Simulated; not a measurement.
The gradient vanishes at this geometry of Ge2Si2.

```xyz
4

Si    -0.5740    -0.0059    -1.9298
Ge     1.2138     0.0318    -0.3389
Si    -1.1935    -0.0291     0.2691
Ge     0.4125     0.0031     1.9996
```
Charge 0, spin multiplicity 1.

Task: Minimum or saddle, according to PBE0-D3(BJ)/def2-TZVP, restricted as run?

Result: Minimum. Modes (cm⁻¹): 67, 173, 253, 322, 381, 488. The finite-difference Hessian keeps the D3 coordination weights fixed. Another start of this set ends 3.51 kcal/mol lower at this level (planar, 5 bonds (2 Ge with 2 neighbours, 2 Si with 3 neighbours); D2h). The multiplicity was held at 1; other spin states were not compared, and one may lie lower.
